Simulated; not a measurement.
Reaction (cleavage of the B–Si bond): `CB(N)[SiH2]Cl` + NH₃ → `CB(N)N` + `[SiH3]Cl`

Computed with an electronic-structure code on PBE0-D4/def2-TZVP structures; ΔE is electronic, products minus reactants. CBS: MP2 limit from def2 TZ/QZ plus the TZ coupled-cluster correction, frozen cores. This one scheme is used for every species. DFT in def2-TZVPP. B3LYP here is the variant with VWN-RPA as its local correlation; programs differ in this. Each species was taken in one conformer, which may not be the lowest.

Problem. Is it downhill or uphill in electronic energy at CCSD(T)/CBS, and by how much? (Best estimate.)

Solution. The calculation gave: Downhill: ΔE = -95.7 kJ/mol.

Problem. What do these levels give: PBE-D4, r2SCAN-D4, B3LYP-D4, ωB97X-V, ωB97M-V, PBE, r2SCAN, PBE0, SCS-MP2/def2-TZVPP, CCSD(T)/def2-TZVPP, HF/def2-QZVPP, MP2/def2-QZVPP? (Best estimate.)

Solution. The calculation gave: PBE-D4 -83.7, r2SCAN-D4 -96.1, B3LYP-D4 -96.6, ωB97X-V -97.4, ωB97M-V -100.6, PBE -87.8, r2SCAN -97.4, PBE0 -94.2, SCS-MP2/def2-TZVPP -102.9, CCSD(T)/def2-TZVPP -96.5, HF/def2-QZVPP -120.1, MP2/def2-QZVPP -101.0 kJ/mol.

Largest T1 diagnostic among the species: 0.011.

The D4 term adds +6.5 kJ/mol with B3LYP and +4.0 kJ/mol with PBE0; it sums over pairs of atoms, weighted by their polarisabilities, and B3LYP, whose exchange is more repulsive, gets the larger term. In def2-TZVPP, CCSD(T) changes the Hartree–Fock value by +22.7 kJ/mol (the triples alone add +3.7 kJ/mol) and MP2 changes it by +18.1 kJ/mol. From PBE to PBE0 (25 % exact exchange), in def2-TZVPP and without D4, ΔE moves by −6.5 kJ/mol.

Wall times of runs on species here (4 to 12 atoms): PBE-D4/def2-TZVPP single point (4 runs), 1.1 to 2.7 s each; r2SCAN-D4/def2-TZVPP single point (4 runs), 1.4 to 4.7 s each; wB97M-V/def2-TZVPP single point (4 runs), 1.9 to 11 s each; MP2/def2-QZVPP single point (2 runs), 22 to 25 s each. They ran on 2 to 4 threads of AMD EPYC 7R13 or Arm Neoverse V2 (where recorded). Some hosts were shared, so the times are rough. The program was a development build.
